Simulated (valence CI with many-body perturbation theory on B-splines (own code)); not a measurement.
## Run record, Bk75+

Calculated by configuration interaction combined with many-body perturbation theory (CI+MBPT): four valence electrons over a frozen Dirac-Fock core [Ar], a basis of 6 s, 6 p, 5 d, 5 f, 1 g functions for each j, with the one-electron correlation potential Σ1 (screened to all orders), the two-electron term Σ2, the three-electron term Σ3, Breit, model QED; selected single and double excitations, second order for the rest, scaled by the run's own slope (own B-spline code, finite nucleus).

Command, and the settings that its task file holds:

```sh
python run_cv.py task.json out
```

```
atom Bk  Z=97  mass_number=247  rms_radius_fm=5.8153
core [Ar]
valence 3d4
avg = 1
basis = S
breit = 1
cap = 10000
capref = 1200
cscale = 1
de = 0.0
dress = 0
eps = 2e-08
extrap = 1
h = 0.27
hh = 1
l2 = 3
lcore = 6
maxit = 60
n2 = 5
natural = 1
nlev = 21
nno = [3, 3, 3, 3, 1]
nroot = 26
nsp = [3, 3, 2, 2, 0]
pt2 = 1
qed = 1
rpa = 1
s1 = 1.1
s2 = 1
s3 = 1
screen = 1
tol = 2e-05
whole = 1
```

It took 14 s on 1 thread of Arm Neoverse V2, with other jobs on the host.

Log. The first blocks belong to the next ion, which gives the ionisation energy. Fields: 2J, parity (1 odd), roots, reference size, generating configurations, candidates as configurations/state functions, variational space P, stored matrix elements, Davidson steps; e2 is the range of second-order energies in hartree. The first line gives the box (bohr), its intervals, the orbitals and the steps of their self-consistent field. Window is the range of levels sought, series limit the energy at which the first omitted orbital would enter, core excitation an estimate of the first excitation out of the core, left out the lowest levels not solved, and shifts from estimates the range by which levels moved from their first estimate, all in cm⁻¹.

```
rmax 1.5 intervals 54 orbitals 40 references ['3d4', '3d3 4s', '3d3 4p'] scf 3 t 0.6
2J=3 par=0 roots 2 ref 27 generators 2 cand 795/1922 P 424/999 nnz 0 it 0
2J=3 par=0 roots 2 ref 27 generators 3 cand 387/950 P 683/1688 nnz 0 it 5
   second order: generators 4 cand 128/261 e2 -0.00000 -0.00000
reference levels 556, estimated 6, window 2814057 1/cm; series limit 52529023, core excitation 3517572
2J=0 par=0 roots 1 ref 17 generators 2 cand 823/1660 P 413/617 nnz 0 it 0
2J=0 par=0 roots 1 ref 17 generators 2 cand 745/1451 P 513/860 nnz 0 it 0
   second order: generators 3 cand 1027/2069 e2 -0.00001 -0.00001
2J=2 par=0 roots 1 ref 36 generators 2 cand 771/3436 P 575/2756 nnz 2.4e+06 it 3
2J=2 par=0 roots 1 ref 36 generators 3 cand 627/2650 P 719/3484 nnz 3.5e+06 it 4
   second order: generators 3 cand 483/1922 e2 -0.00001 -0.00001
2J=8 par=0 roots 1 ref 42 generators 2 cand 740/5049 P 580/3543 nnz 3.9e+06 it 3
2J=8 par=0 roots 1 ref 42 generators 3 cand 603/4039 P 735/4683 nnz 6.3e+06 it 4
   second order: generators 3 cand 448/2899 e2 -0.00001 -0.00001
2J=4 par=0 roots 2 ref 51 generators 2 cand 853/5217 P 548/3570 nnz 3.4e+06 it 4
2J=4 par=0 roots 2 ref 51 generators 4 cand 686/4197 P 1069/6834 nnz 1.1e+07 it 4
   second order: generators 4 cand 165/933 e2 -0.00001 -0.00000
2J=6 par=0 roots 1 ref 49 generators 2 cand 810/5713 P 521/3562 nnz 4e+06 it 3
2J=6 par=0 roots 1 ref 49 generators 3 cand 683/4696 P 723/5157 nnz 8e+06 it 4
   second order: generators 3 cand 481/3101 e2 -0.00001 -0.00001
left out: unestimated 4086883, estimated none, shifts from estimates -58 to 26
operators 1.0
```

The Davidson iterations converged.

The last digits are not significant, and no measured levels were compared; by estimate large intervals hold to a few tenths of a per cent, small ones and those within an open d or f shell to about a per cent. The list stops below the first excitations out of the core. Only levels of the ground parity were solved; by the run's estimate the other parity begins above the list, which can be wrong where configurations are misplaced.

| Item | Value |
| --- | --- |
| Valence energy | -1496.405 hartree |
| Ionisation energy | 9881 eV (NIST: 9880 ± 100 eV (theoretical)) |
| Reference configurations for the orbitals | 3d4, 3d3 4s, 3d3 4p |
| Radial orbitals | 40 |
| Box radius | 1.508 bohr |
| Largest variational space | 6834 |
| Lowest levels | (3d3/2^4) J=0 0, (3d3/2^3 3d5/2) J=1 1995300, (3d3/2^3 3d5/2) J=4 2113100, (3d3/2^3 3d5/2) J=2 2177000, (3d3/2^3 3d5/2) J=3 2209200 cm⁻¹ |

Levels are named by their leading jj configuration (3d3/2^4 stands for four electrons in 3d with j = 3/2), which in mixed levels can hold well under half, so a name can repeat and another be missing.
